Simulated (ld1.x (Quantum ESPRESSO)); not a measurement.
Building the ultrasoft potential for iridium (Ir) (PBE, scalar-relativistic).

```json
{"Element": "iridium", "Generator": "ld1.x (Quantum ESPRESSO) 7.5", "Type": "ultrasoft", "Functional": "PBE", "Relativity": "scalar-relativistic", "Frozen core": "[Kr] 4d10 4f14", "Valence charge": "17", "Reference configuration": "5s2 5p6 5d7 6s1.5 6p0.5", "Partial waves": "5s (bound): rcut 1.30, rcutus 1.65 bohr; 6s (bound): rcut 1.30, rcutus 1.65 bohr; 5p (bound): rcut 1.50, rcutus 1.60 bohr; 6p (bound): rcut 1.50, rcutus 1.60 bohr; 5d (bound): rcut 1.45, rcutus 1.75 bohr; 5d channel at 1.05 Ry: rcut 1.45, rcutus 1.75 bohr", "Local potential": "all-electron potential smoothed inside 1.40 bohr (lloc = -2)", "Core correction": "a·sin(br)/r model core inside 1.10 bohr", "Augmentation charge": "built from norm-conserving waves at rcut, not smoothed further"}
```

**Question.** Does this generation succeed?

**Answer.** No. ld1.x (Quantum ESPRESSO) 7.5 stopped with "run_pseudo: Errors in PS-KS equation": the pseudo-atom solver did not find the valence states with the expected number of nodes, which is the usual sign of a ghost state. Before that it printed "Warning: n=2, l=0 expected 1 nodes, found 0".

The run behind this lasted 1.3 s of wall time on one thread (processor not recorded).
